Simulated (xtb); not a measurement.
xtb input (GFN2-xTB):

```bash
xtb mol.xyz --gfn 2 --sp --chrg 0 --uhf 1
```
mol.xyz:
```
14

C     -1.69516983    -0.80157911    -0.33139044
C     -0.47561349     0.00810272    -0.06309609
C     -0.47068809     1.45301965    -0.41825208
C      0.81948685    -0.70535522     0.08989597
O      1.73869681     0.08645184     0.84513256
H     -2.60064722    -0.26516685    -0.03614822
H     -1.67555779    -1.75791631     0.19622980
H     -1.80966094    -1.03087530    -1.40384830
H     -0.38915510     1.59724945    -1.50894542
H      0.36931258     1.97223319     0.04085937
H     -1.39916548     1.94000292    -0.11021969
H      0.65231241    -1.67533249     0.57625570
H      1.25300964    -0.91975743    -0.90657597
H      2.62188484    -0.27717995     0.72838816
```

Output:

```
-----------------------------------------------------------
     |                   =====================                   |
     |                           x T B                           |
     |                   =====================                   |
     |                         S. Grimme                         |
     |          Mulliken Center for Theoretical Chemistry        |
     |                    University of Bonn                     |
      -----------------------------------------------------------

   xtb is free software: you can redistribute it and/or modify it under
   the terms of the GNU Lesser General Public License as published by
   the Free Software Foundation, either version 3 of the License, or
   (at your option) any later version.

   xtb is distributed in the hope that it will be useful,
   but WITHOUT ANY WARRANTY; without even the implied warranty of
   MERCHANTABILITY or FITNESS FOR A PARTICULAR PURPOSE.  See the
   GNU Lesser General Public License for more details.

   Cite this work as:
   * C. Bannwarth, E. Caldeweyher, S. Ehlert, A. Hansen, P. Pracht,
     J. Seibert, S. Spicher, S. Grimme, WIREs Comput. Mol. Sci., 2020, 11,
     e01493. DOI: 10.1002/wcms.1493

   for GFN2-xTB:
   * C. Bannwarth, S. Ehlert and S. Grimme., J. Chem. Theory Comput., 2019,
     15, 1652-1671. DOI: 10.1021/acs.jctc.8b01176
   for GFN1-xTB:
   * S. Grimme, C. Bannwarth, P. Shushkov, J. Chem. Theory Comput., 2017,
     13, 1989-2009. DOI: 10.1021/acs.jctc.7b00118
   for GFN0-xTB:
   * P. Pracht, E. Caldeweyher, S. Ehlert, S. Grimme, ChemRxiv, 2019, preprint.
     DOI: 10.26434/chemrxiv.8326202.v1
   for GFN-FF:
   * S. Spicher and S. Grimme, Angew. Chem. Int. Ed., 2020, 59, 15665-15673.
     DOI: 10.1002/anie.202004239

   for ALPB and GBSA implicit solvation:
   * S. Ehlert, M. Stahn, S. Spicher, S. Grimme, J. Chem. Theory Comput.,
     2021, 17, 4250-4261. DOI: 10.1021/acs.jctc.1c00471

   for ddCOSMO and CPCM-X implicit solvation:
   * M. Stahn, S. Ehlert, S. Grimme, J. Phys. Chem. A,
     2023, XX, XXXX-XXXX. DOI: 10.1021/acs.jpca.3c04382

   for DFT-D4:
   * E. Caldeweyher, C. Bannwarth and S. Grimme, J. Chem. Phys., 2017,
     147, 034112. DOI: 10.1063/1.4993215
   * E. Caldeweyher, S. Ehlert, A. Hansen, H. Neugebauer, S. Spicher,
     C. Bannwarth and S. Grimme, J. Chem. Phys., 2019, 150, 154122.
     DOI: 10.1063/1.5090222
   * E. Caldeweyher, J.-M. Mewes, S. Ehlert and S. Grimme, Phys. Chem. Chem. Phys.
     2020, 22, 8499-8512. DOI: 10.1039/D0CP00502A

   for sTDA-xTB:
   * S. Grimme and C. Bannwarth, J. Chem. Phys., 2016, 145, 054103.
     DOI: 10.1063/1.4959605

   in the mass-spec context:
   * V. Asgeirsson, C. Bauer and S. Grimme, Chem. Sci., 2017, 8, 4879.
[...]
         :: total charge              -0.000000000000 e     ::
         :::::::::::::::::::::::::::::::::::::::::::::::::::::

           -------------------------------------------------
          |                Property Printout                |
           -------------------------------------------------

    * Orbital Energies and Occupations

         #    Occupation            Energy/Eh            Energy/eV
      -------------------------------------------------------------
         1        2.0000           -0.6796697             -18.4948
       ...           ...                  ...                  ...
         4        2.0000           -0.5860567             -15.9474
         5        2.0000           -0.5606951             -15.2573
         6        2.0000           -0.5420344             -14.7495
         7        2.0000           -0.5209198             -14.1750
         8        2.0000           -0.5053509             -13.7513
         9        2.0000           -0.4827432             -13.1361
        10        2.0000           -0.4722954             -12.8518
        11        2.0000           -0.4657555             -12.6739
        12        2.0000           -0.4584557             -12.4752
        13        2.0000           -0.4382863             -11.9264
        14        2.0000           -0.4321018             -11.7581
        15        2.0000           -0.4078572             -11.0984
        16        1.0000           -0.2853251              -7.7641 (HOMO)
        17                          0.0400838               1.0907 (LUMO)
        18                          0.0998788               2.7178
        19                          0.1306065               3.5540
        20                          0.1412747               3.8443
        21                          0.1582346               4.3058
        22                          0.1787697               4.8646
        23                          0.1858444               5.0571
        24                          0.2082967               5.6680
        25                          0.2209626               6.0127
        26                          0.2288752               6.2280
        27                          0.2440045               6.6397
       ...                                ...                  ...
        29                          0.3400837               9.2541
      -------------------------------------------------------------
                  HL-Gap            0.3254089 Eh            8.8548 eV
             Fermi-level           -0.2346059 Eh           -6.3840 eV

     #   Z          covCN         q      C6AA      α(0)
     1   6 C        3.752    -0.105    22.565     6.774
     2   6 C        2.933    -0.034    28.839     8.807
     3   6 C        3.752    -0.101    22.488     6.763
     4   6 C        3.674     0.088    19.346     6.303
     5   8 O        1.654    -0.443    21.698     6.288
     6   1 H        0.924     0.047     2.356     2.400
     7   1 H        0.924     0.037     2.486     2.466
     8   1 H        0.923     0.042     2.428     2.437
     9   1 H        0.923     0.043     2.414     2.430
    10   1 H        0.925     0.061     2.185     2.312
    11   1 H        0.924     0.042     2.428     2.437
    12   1 H        0.924     0.023     2.686     2.563
    13   1 H        0.922     0.019     2.749     2.593
    14   1 H        0.805     0.281     0.781     1.388

 Mol. C6AA /au·bohr⁶  :       1389.086465
 Mol. C8AA /au·bohr⁸  :      29191.309901
 Mol. α(0) /au        :         55.960141

Wiberg/Mayer (AO) data.
largest (>0.10) Wiberg bond orders for each atom

 ---------------------------------------------------------------------------
     #   Z sym  total        # sym  WBO       # sym  WBO       # sym  WBO
 ---------------------------------------------------------------------------
     1   6 C    3.997 --     2 C    1.062     7 H    0.980     6 H    0.974
                             8 H    0.947
     2   6 C    3.354 --     3 C    1.069     1 C    1.062     4 C    1.042
     3   6 C    3.996 --     2 C    1.069    10 H    0.976    11 H    0.975
                             9 H    0.942
     4   6 C    3.956 --     2 C    1.042     5 O    0.982    12 H    0.962
                            13 H    0.938
     5   8 O    1.951 --     4 C    0.982    14 H    0.909
     6   1 H    0.998 --     1 C    0.974
     7   1 H    0.999 --     1 C    0.980
     8   1 H    0.996 --     1 C    0.947
     9   1 H    0.996 --     3 C    0.942
    10   1 H    0.996 --     3 C    0.976
    11   1 H    0.998 --     3 C    0.975
    12   1 H    0.999 --     4 C    0.962
    13   1 H    0.998 --     4 C    0.938
    14   1 H    0.921 --     5 O    0.909
 ---------------------------------------------------------------------------

Topologies differ in total number of bonds
Writing topology from bond orders to xtbtopo.mol

molecular dipole:
                 x           y           z       tot (Debye)
 q only:        0.013      -0.281      -0.389
   full:        0.165      -0.503      -0.590       2.015
molecular quadrupole (traceless):
                xx          xy          yy          xz          yz          zz
 q only:        2.673      -1.698       0.054      -0.373      -0.678      -2.727
  q+dip:        3.697      -3.132      -0.154      -1.045      -1.509      -3.543
   full:        3.863      -2.930      -0.317      -0.797      -1.169      -3.546

           -------------------------------------------------
          | TOTAL ENERGY              -17.134056803953 Eh   |
Note: The following floating-point exceptions are signalling: IEEE_UNDERFLOW_FLAG IEEE_DENORMAL
normal termination of xtb
          | GRADIENT NORM               0.014236618803 Eh/α |
          | HOMO-LUMO GAP               8.854826891494 eV   |
           -------------------------------------------------

------------------------------------------------------------------------
------------------------------------------------------------------------
 total:
 SCF:
```
